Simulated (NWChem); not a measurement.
```
                    SMILES         formula  geometry optimised at
-  -----------------------  --------------  ---------------------
A         [MoH4]([OH])[OH]          MoH6O2          PBE0/def2-SVP
B              [Cl][Sn][I]  SnICl, singlet          PBE0/def2-SVP
C  [O]=[W](=[O])([SH])[Cl]         WHSO2Cl          PBE0/def2-SVP
D        [AlH]([PH2])[PH2]          AlP2H5          PBE0/def2-SVP
```

Task: Rank by dipole moment, lowest first, as NWChem gives it at OLYP/def2-SVP; def2 core potentials past Kr. Flexible species stand in one conformer each, which need not be the lowest.

Result: A (1.09 D), D (1.53 D), C (2.40 D), B (2.86 D)
